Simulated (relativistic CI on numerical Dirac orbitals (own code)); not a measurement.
## Th4+: N4,5 absorption edge

Computed with this model: Dirac-Coulomb-Breit CI, orbitals from a KLI potential per configuration, model QED (radiative potential, 1s self-energy scaled to tabulated hydrogen-like ionisation energies), valence Slater integrals scaled by 0.9, multiplet model of core-to-valence dipole absorption; configurations [Xe] 4f14 5d10 6s2 6p6 → [Kr] 4d9 4f14 5s2 5p6 5d10 5f 6s2 6p6; 80 K; Lorentzian 3 eV and Gaussian 0.5 eV FWHM. Energies are those of the free ion, without screening or charge transfer. The branching ratio is the share of the lower-energy edge in the whole absorption, uncertain by about 0.02 where the edges overlap. S is read from ⟨S²⟩ = S(S + 1).

free ion: ground-state S = 0.00, centroid 695.06 eV, branching ratio 0.647. Peaks (eV, height): 682.0 (100), 719.0 (55).

The statistical ratio of this edge is 3/5 = 0.600. Values above it arise where the holes sit mainly in the j = l + 1/2 valence subshell or the ground state has high spin; values below it where core-valence Coulomb terms move weight to the upper edge, as in nearly empty shells. At deep edges of heavy elements the radial integrals of the two core levels differ, which raises the baseline.

Strongest unbroadened transitions for free ion:

```tsv
Energy (eV)	Relative strength
680.63	0.8
682.04	100.0
718.93	55.0
```
